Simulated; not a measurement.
Input (PBE0/def2-SVP):

Input:
```yaml
crystal:
  periodic: [false, false, false]
  atoms:
    - {symbol: C, position_ang: [3.24006760, 0.13599827, -0.06355691]}
    - {symbol: C, position_ang: [1.90269707, -0.42678872, 0.40558890]}
    - {symbol: C, position_ang: [0.71582980, 0.29185486, -0.23822641]}
    - {symbol: C, position_ang: [-0.62961883, -0.28104514, 0.24745518]}
    - {symbol: C, position_ang: [-1.74751904, 0.45324202, -0.41922968]}
    - {symbol: O, position_ang: [-3.10284405, -0.12618422, 0.13506379]}
    - {symbol: H, position_ang: [3.35483581, 0.03543161, -1.14460053]}
    - {symbol: H, position_ang: [4.06838204, -0.39176903, 0.40865056]}
    - {symbol: H, position_ang: [3.33398185, 1.19427245, 0.18759025]}
    - {symbol: H, position_ang: [1.82551154, -0.34236717, 1.49330429]}
    - {symbol: H, position_ang: [1.84643344, -1.49376747, 0.17097681]}
    - {symbol: H, position_ang: [0.78196172, 0.20421545, -1.32653039]}
    - {symbol: H, position_ang: [0.76254538, 1.35862925, -0.00173037]}
    - {symbol: H, position_ang: [-0.70564547, -0.17524553, 1.33148346]}
    - {symbol: H, position_ang: [-0.67306013, -1.34651574, -0.00105063]}
    - {symbol: H, position_ang: [-1.80715886, 0.31422619, -1.49586046]}
    - {symbol: H, position_ang: [-1.83354116, 1.49839514, -0.13699471]}
    - {symbol: H, position_ang: [-3.11678443, -1.10139733, 0.14677807]}
    - {symbol: H, position_ang: [-3.90344902, 0.21579799, -0.30471309]}
basis:
  gaussian:
    orbitals: def2-SVP
hamiltonian:
  xc: {name: PBE0}
total_charge: 1
```

End of the output:

```
WARN dft: RAYON_NUM_THREADS=12 ignored (pool sized by the plan → 12); use --threads N
Functional definition: PBE0
integrals: 0.09 GiB planned
1687 factors; their error is unknown
0.20 GiB of the device are held for the grids
0.79 GiB of device memory are held for the factors and their scratch space
mean field: 0.60 GiB planned
mean field evaluation 1: about -7407.2905 eV, gradient 7.9e1 eV
mean field evaluation 2: about -7400.7471 eV, gradient 9.3e1 eV
mean field evaluation 4: about -7422.3683 eV, gradient 4.9e0 eV
mean field evaluation 8: about -7422.4234 eV, gradient 3.8e-2 eV
mean field evaluation 16: about -7422.3969 eV, gradient 3.8e-5 eV
mean field -7422.39687127 eV, -272.7680539379 hartree, gradient 3.8e-5 eV, S^2 0.000000; 0 other end points of the search recorded, 0 dependent functions left out
reference -7422.39690394 eV, -272.7680551384 hartree; 25, 25 occupied and 124, 124 virtual orbitals, 1687 factors
Total energy: -7422.39690394 eV, -272.7680551384 hartree
```
